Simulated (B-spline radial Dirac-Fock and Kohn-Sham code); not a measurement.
# Auger decay of the 3p1/2 hole in Fm⁶⁺

System: the Fm⁶⁺ ion, configuration [Rn] 5f8.

Model: independent-particle radiative and Coulomb Auger rates from relativistic LDA hole-state orbitals, with Dirac-Fock energies. Program: a radial finite-basis atomic code. Kinetic energies are configuration averages from the vacuum level; the two-hole energies are estimated from single-hole states.

```tsv
transition	kinetic energy (eV)	width (meV)	share (%)
M2-M4N2	108.4	861	5.5
M2-M3N5	209.8	333	2.1
M2-M5N2	368.1	964	6.1
M2-M4N3	489.5	436	2.8
M2-M3N6	620.5	464	3.0
M2-M3N7	640.3	356	2.3
M2-M4N4	802.6	274	1.7
M2-M4N5	868.7	538	3.4
M2-M4N6	1283.4	2680	17.1
M2-M4N7	1299.7	4260	27.1
```

Coster-Kronig rates are the weakest part of this model and often come out 1.5 to 2.5 times too large. The listed channels hold 71 % of the non-radiative rate. Summed by principal shells, of 15.7 eV in all: MMN 75.8 %, MMO 10.6 %, MNN 9.0 %, MNO 2.8 %, MMP 1.1 %, MNP 0.3 %.

Values without a named source are computed, but for edge energies of neutral atoms, which are taken from tables.
